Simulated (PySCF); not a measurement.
H4Al2Br4N2, singlet, geometry from GFN2-xTB (such geometries of metal compounds can be far from the true shape); DF-BLYP/STO-3G (PySCF).

Here is a job for PySCF.
```python
from pyscf import gto, scf, dft

mol = gto.M(
    atom='''
Al    1.393883   -0.039333   -0.060678
Al   -1.393342    0.039513    0.071941
N     0.039428    1.401616   -0.004653
H     0.018257    2.023036   -0.819040
H     0.095636    2.028416    0.803997
Br    2.515344   -0.036563    1.885186
Br    2.284729   -0.099354   -2.121161
N    -0.037552   -1.400994    0.043703
H    -0.093564   -2.048019   -0.748797
H    -0.015061   -2.001685    0.873533
Br   -2.323188    0.100311    2.115409
Br   -2.477612    0.035365   -1.894563
''',
    basis='sto-3g',
    charge=0,
    spin=0,
    verbose=4,
)

mf = dft.RKS(mol)
mf.xc = 'blyp'
mf.grids.level = 2
mf = mf.density_fit(auxbasis='def2-universal-jkfit')
mf.kernel()
```

Problem. Write the output that PySCF gives for this input, abridged.

Solution. 
```
PySCF version 2.14.0

[INPUT] verbose = 4
[INPUT] num. atoms = 12
[INPUT] num. electrons = 184
[INPUT] charge = 0
[INPUT] spin (= nelec alpha-beta = 2S) = 0
[INPUT] symmetry False subgroup None
[INPUT] Mole.unit = angstrom
[INPUT] Symbol           X                Y                Z      unit          X                Y                Z       unit  Magmom
[INPUT]  1 Al     1.393883000000  -0.039333000000  -0.060678000000 AA    2.634057119687  -0.074328597658  -0.114664801786 Bohr   0.0
[INPUT]  2 Al    -1.393342000000   0.039513000000   0.071941000000 AA   -2.633034777854   0.074668748360   0.135948787127 Bohr   0.0
[INPUT]  3 N      0.039428000000   1.401616000000  -0.004653000000 AA    0.074508121639   2.648670371808  -0.008792895658 Bohr   0.0
[INPUT]  4 H      0.018257000000   2.023036000000  -0.819040000000 AA    0.034500729856   3.822983980136  -1.547761285064 Bohr   0.0
[INPUT]  5 H      0.095636000000   2.028416000000   0.803997000000 AA    0.180725847649   3.833150706686   1.519334134972 Bohr   0.0
[INPUT]  6 Br     2.515344000000  -0.036563000000   1.885186000000 AA    4.753311269068  -0.069094056292   3.562485233864 Bohr   0.0
[INPUT]  7 Br     2.284729000000  -0.099354000000  -2.121161000000 AA    4.317512078851  -0.187751849380  -4.008413356109 Bohr   0.0
[INPUT]  8 N     -0.037552000000  -1.400994000000   0.043703000000 AA   -0.070962995430  -2.647494962159   0.082586700822 Bohr   0.0
[INPUT]  9 H     -0.093564000000  -2.048019000000  -0.748797000000 AA   -0.176810335119  -3.870195007906  -1.415021252896 Bohr   0.0
[INPUT] 10 H     -0.015061000000  -2.001685000000   0.873533000000 AA   -0.028461165162  -3.782636437650   1.650738130770 Bohr   0.0
[INPUT] 11 Br    -2.323188000000   0.100311000000   2.115409000000 AA   -4.390189055876   0.189560317281   3.997543651440 Bohr   0.0
[INPUT] 12 Br    -2.477612000000   0.035365000000  -1.894563000000 AA   -4.682008122936   0.066830164395  -3.580205195734 Bohr   0.0

nuclear repulsion = 2013.86290459827
number of shells = 52
number of NR pGTOs = 312
number of NR cGTOs = 104
basis = sto-3g
ecp = {}

******** <class 'pyscf.df.df_jk.DFRKS'> ********
method = DFRKS
initial guess = minao
damping factor = 0
level_shift factor = 0
DIIS = <class 'pyscf.scf.diis.CDIIS'>
diis_start_cycle = 1
diis_space = 8
diis_damp = 0
SCF conv_tol = 1e-09
SCF conv_tol_grad = None
SCF max_cycles = 50
direct_scf = False
XC library pyscf.dft.libxc version 7.1.2
    S. Lehtola, C. Steigemann, M. J. T. Oliveira, and M. A. L. Marques,  SoftwareX 7, 1–5 (2018)
XC functionals = blyp
    A. D. Becke,  Phys. Rev. A 38, 3098 (1988)
    C. Lee, W. Yang, and R. G. Parr,  Phys. Rev. B 37, 785 (1988)
    B. Miehlich, A. Savin, H. Stoll, and H. Preuss,  Chem. Phys. Lett. 157, 200 (1989)
radial grids:
    Treutler-Ahlrichs [JCP 102, 346 (1995); DOI:10.1063/1.469408] (M4) radial grids

becke partition: Becke, JCP 88, 2547 (1988); DOI:10.1063/1.454033
pruning grids: <function nwchem_prune>
grids dens level: 2
symmetrized grids: False
atomic radii adjust function: <function treutler_atomic_radii_adjust>
small_rho_cutoff = 0
Set gradient conv threshold to 3.16228e-05
Initial guess from minao.
tot grids = 119552
init E= -10759.8690847
  HOMO = -0.714409315472006  LUMO = -0.382134128605164  gap/eV = 9.04167
cycle= 1 E= -10773.0474298087  delta_E= -13.2  |g|= 0.87  |ddm|= 4.19
  HOMO = -0.0891512227092234  LUMO = 0.0837802052729121  gap/eV = 4.70570
cycle= 2 E= -10772.9286320564  delta_E= 0.119  |g|=  1.1  |ddm|= 3.49
  HOMO = -0.11217280162957  LUMO = 0.126683242585276  gap/eV = 6.49960
cycle= 3 E= -10773.3686246299  delta_E= -0.44  |g|= 0.0602  |ddm|= 1.94
  HOMO = -0.123108178442007  LUMO = 0.118352797601424  gap/eV = 6.57049
cycle= 4 E= -10773.3702301838  delta_E= -0.00161  |g|= 0.023  |ddm|= 0.173
  HOMO = -0.122001111579696  LUMO = 0.1163938595385  gap/eV = 6.48706
cycle= 5 E= -10773.370405987  delta_E= -0.000176  |g|= 0.0104  |ddm|= 0.0609
  HOMO = -0.121917615193356  LUMO = 0.117291443524142  gap/eV = 6.50921
cycle= 6 E= -10773.3704436815  delta_E= -3.77e-05  |g|= 0.000377  |ddm|= 0.0164
  HOMO = -0.121917599951772  LUMO = 0.117323939596205  gap/eV = 6.51009
cycle= 7 E= -10773.3704437557  delta_E= -7.42e-08  |g|= 9.54e-06  |ddm|= 0.000911
  HOMO = -0.121917163250242  LUMO = 0.117324298597185  gap/eV = 6.51009
cycle= 8 E= -10773.3704437557  delta_E= -1.64e-11  |g|= 2.53e-06  |ddm|= 2.69e-05
  HOMO = -0.121917225590071  LUMO = 0.117324406073441  gap/eV = 6.51010
Extra cycle  E= -10773.3704437557  delta_E= 1.09e-11  |g|= 2.1e-06  |ddm|= 1.51e-05
converged SCF energy = -10773.3704437557
```
